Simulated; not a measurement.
Consider the silylene formation by 1,1-elimination: `OC[SiH2]O` → CH₃OH + `O[SiH]`.

Isolated molecules relaxed with PBE0-D4/def2-TZVP; ΔE leaves out vibrations. CBS: MP2 limit from def2 TZ/QZ plus the TZ coupled-cluster correction, frozen cores. This one scheme is used for every species. Functionals use def2-TZVPP. B3LYP here is the variant with VWN-RPA as its local correlation; programs differ in this. HSE06 is defined as in plane-wave codes. Each species was taken in one conformer, which may not be the lowest.

`OC[SiH2]O`:

Cartesian coordinates in Å:
```
O 0.181 1.518 1.066
C 0.129 0.097 1.103
Si -0.529 -0.576 -0.525
O 0.291 0.193 -1.744
H 0.559 1.780 0.221
H -0.532 -0.179 1.930
H 1.115 -0.333 1.339
H -0.342 -2.054 -0.609
H -1.957 -0.220 -0.702
H 1.085 -0.225 -2.078
```

CH₃OH:

```xyz
6

C     0.316   -0.160    0.035
O    -0.612    0.900    0.066
H     1.279    0.250    0.341
H     0.432   -0.586   -0.970
H     0.053   -0.967    0.730
H    -1.469    0.562   -0.203
```

`O[SiH]`:

Cartesian coordinates in Å:
```
O 0.612 -0.165 -0.449
Si -0.508 0.027 0.757
H 1.411 -0.624 -0.175
H -1.515 0.762 -0.133
```

```csv
level,ΔE (kJ/mol),difference from CCSD(T)/CBS
LDA (SPW92),195.5,26.0
PBE-D4,167.4,-2.1
revPBE-D4,164.2,-5.3
BLYP-D4,151.1,-18.4
r2SCAN-D4,186.1,16.6
B97M-V,166.0,-3.5
PBE0-D4,178.7,9.2
r2SCANh-D4,187.6,18.1
HSE06-D4,178.3,8.8
BHLYP-D4,175.5,6.0
CAM-B3LYP-D4,171.7,2.2
ωB97X-V,179.2,9.7
ωB97M-V,165.1,-4.4
B2PLYP,161.5,-8.0
PBE-QIDH,184.0,14.5
PBE,159.4,-10.1
revPBE,143.3,-26.2
BLYP,134.1,-35.4
r2SCAN,184.0,14.5
PBE0,171.9,2.4
B3LYP,150.3,-19.2
r2SCANh,185.4,15.9
r2SCAN0,187.5,18.0
HSE06,171.9,2.4
BHLYP,165.6,-3.9
CAM-B3LYP,164.7,-4.8
LC-ωPBE,184.7,15.2
RPA@PBE/def2-TZVPP,146.2,-23.3
HF/def2-SVP,152.3,-17.2
MP2/def2-SVP,165.7,-3.8
CCSD(T)/def2-SVP,148.4,-21.1
HF/def2-TZVPP,156.3,-13.2
MP2/def2-TZVPP,178.5,9.0
SCS-MP2/def2-TZVPP,168.2,-1.3
CCSD/def2-TZVPP,161.4,-8.1
CCSD(T)/def2-TZVPP,163.4,-6.1
HF/def2-QZVPP,156.1,-13.4
MP2/def2-QZVPP,181.9,12.4
MP2/CBS(def2),184.5,15.0
CCSD/CBS(def2),167.4,-2.1
CCSD(T)/CBS,169.5,0
```

Largest T1 diagnostic among the species: 0.016.

At CCSD(T), def2-SVP lies −21.1 kJ/mol from the extrapolated value and def2-TZVPP −6.1 kJ/mol. Leaving LDA and LC-ωPBE aside and taking each functional with its dispersion term where it has one, the values, not all of them listed here, spread over 38.9 kJ/mol, from BLYP-D4 to r2SCAN0-D4. LDA lies +36.1 kJ/mol from PBE without D4.

CCSD(T)/CBS has its own doubt, a few kJ/mol and more with outer-core shells, so smaller differences from it don't rank the levels.

Wall times of runs on species here (4 to 10 atoms): CCSD(T)/def2-SVP single point (3 runs), 0.2 to 4.8 s each; BHLYP-D4/def2-TZVPP single point (3 runs), 0.35 to 4.2 s each; LC-wPBE/def2-TZVPP single point (2 runs), 0.4 to 3.6 s each; r2SCAN-D4/def2-TZVPP single point (3 runs), 0.8 to 7.5 s each; PBE0-D4/def2-TZVP relaxation (3 runs), 2.1 to 42 s each; CCSD(T)/def2-QZVPP single point (2 runs), 8.5 to 87 s each. They ran on 2 to 4 threads of Arm Neoverse V1 or Arm Neoverse V2 (where recorded). Some hosts were shared, so the times are rough. The program was a development build.
